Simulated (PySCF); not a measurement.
A PySCF script (with the pyscf-properties extension) for the NMR shieldings of `O=CCC1=C(CCS)[SiH2]C1`, C7H12OSSi, on a GFN2-xTB geometry:

```python
import basis_set_exchange as bse
import numpy as np
from pyscf import gto, dft
from pyscf.prop import nmr

atoms = """
O     0.323828    1.714527    1.979472
C    -0.669549    2.073760    1.413319
C    -1.367815    1.324655    0.308313
C    -0.902675   -0.089200    0.211305
C    -0.157745   -0.724537   -0.707574
C     0.459156   -0.213857   -1.966032
C     1.962174   -0.001893   -1.798261
S     2.362837    1.461955   -0.781202
Si   -0.152026   -2.370120    0.232531
C    -1.187938   -1.125490    1.272861
H    -1.157382    3.034505    1.670286
H    -2.445459    1.368612    0.493986
H    -1.166683    1.873150   -0.617921
H    -0.001400    0.727289   -2.279435
H     0.310914   -0.948589   -2.762912
H     2.428335   -0.875245   -1.341219
H     2.434679    0.197614   -2.759680
H     1.736459    1.063885    0.323669
H    -0.886628   -3.477502   -0.375113
H     1.109405   -2.815231    0.817952
H    -2.250980   -1.331356    1.395860
H    -0.791918   -0.847545    2.248350
"""
names = dict.fromkeys(["O", "C", "S", "Si", "H"], "pcSseg-1")
basis = {el: gto.basis.parse(bse.get_basis(n, elements=[el], fmt="nwchem")) for el, n in names.items()}
mol = gto.M(atom=atoms, basis=basis, charge=0, verbose=0)
mf = dft.RKS(mol, xc="PBE0")
mf.grids.level = 2
mf.grids.alignment = dft.numint.BLKSIZE   # the property module wants whole blocks of grid points
mf.conv_tol = 1e-9
mf.kernel()

calc = nmr.RKS(mf)   # GIAO
C = mf.mo_coeff
Co = C[:, mf.mo_occ > 0]
resp = mf.gen_response(singlet=True, hermi=2)
def vind(x):   # induced exchange potential for any number of trial vectors
    d = np.einsum("pi,xij,qj->xpq", C, 2 * x.reshape(-1, C.shape[1], Co.shape[1]), Co, optimize=True)
    return np.einsum("xpq,pi,qj->xij", resp(d - d.transpose(0, 2, 1)), C, Co, optimize=True).ravel()
mo1, _ = nmr.rhf.solve_mo1(calc, with_cphf=vind)
sigma = calc.kernel(mo1)
for i, s in enumerate(sigma):   # ppm
    w = np.linalg.eigvalsh((s + s.T) / 2)
    print("%2d %-2s iso %8.1f  s11 %8.1f  s22 %8.1f  s33 %8.1f" % (i, mol.atom_pure_symbol(i), w.mean(), *w))
```

Question: What does it print?

Answer: 
```
 0 O  iso   -356.6  s11   -991.2  s22   -453.2  s33    374.4
 1 C  iso    -19.6  s11   -113.4  s22    -41.6  s33     96.4
 2 C  iso    135.0  s11    112.7  s22    123.4  s33    168.9
 3 C  iso     25.7  s11    -86.7  s22     28.4  s33    135.5
 4 C  iso     33.2  s11    -61.3  s22     24.4  s33    136.6
 5 C  iso    147.8  s11    131.4  s22    144.6  s33    167.5
 6 C  iso    156.4  s11    138.0  s22    162.6  s33    168.6
 7 S  iso    605.4  s11    453.9  s22    576.0  s33    786.2
 8 Si iso    401.6  s11    368.4  s22    394.2  s33    442.0
 9 C  iso    168.4  s11    151.4  s22    164.8  s33    189.0
10 H  iso     21.7  s11     19.4  s22     20.4  s33     25.2
11 H  iso     28.3  s11     24.6  s22     27.7  s33     32.6
12 H  iso     27.9  s11     23.9  s22     29.1  s33     30.6
13 H  iso     29.5  s11     26.5  s22     28.6  s33     33.6
14 H  iso     29.2  s11     24.3  s22     27.4  s33     35.9
15 H  iso     29.1  s11     24.2  s22     27.7  s33     35.6
16 H  iso     29.5  s11     23.5  s22     27.8  s33     37.2
17 H  iso     28.7  s11     20.7  s22     26.7  s33     38.8
18 H  iso     27.0  s11     24.1  s22     24.5  s33     32.3
19 H  iso     26.8  s11     24.0  s22     25.1  s33     31.3
20 H  iso     30.2  s11     26.7  s22     27.4  s33     36.5
21 H  iso     29.8  s11     26.5  s22     28.4  s33     34.4
```

These numbers come from an equivalent density-fitted implementation of the same equations, which agrees with the script to about 0.01 ppm for H and up to a few tenths of a ppm for heavy atoms, so last digits may differ.

Question: Turn these shieldings into chemical shifts. Referencing at the same level of theory: 17O (σref 336.08) vs H2O; 13C (σref 186.93), 29Si (σref 349.16), 1H (σref 31.72) vs TMS; CS2 for 33S (σref 503.73).

Answer: Averaging equivalent atoms: O 0: 692.7; C 1: 206.5; C 3: 161.2; C 4: 153.7; C 2: 51.9; C 5: 39.1; C 6: 30.5; C 9: 18.5; S 7: -102; Si 8: -52.4; H 10: 10.03; H 18/19: 4.82; H 11/12: 3.63; H 17: 2.97; H 15/16: 2.39; H 13/14: 2.35; H 20/21: 1.72 ppm. Unscaled 17O shifts of doubly bonded oxygen tend to come out too high, by tens of ppm or more. Experimental scales use liquid or dissolved standards, which lie at an offset from isolated H2O (liquid H2O: subtract about 36 ppm).

Size and cost of the density-fitted run: 244 basis functions, 120 s wall time on 1 thread of an Arm Neoverse N1, shared host; peak memory 1.1 GiB.
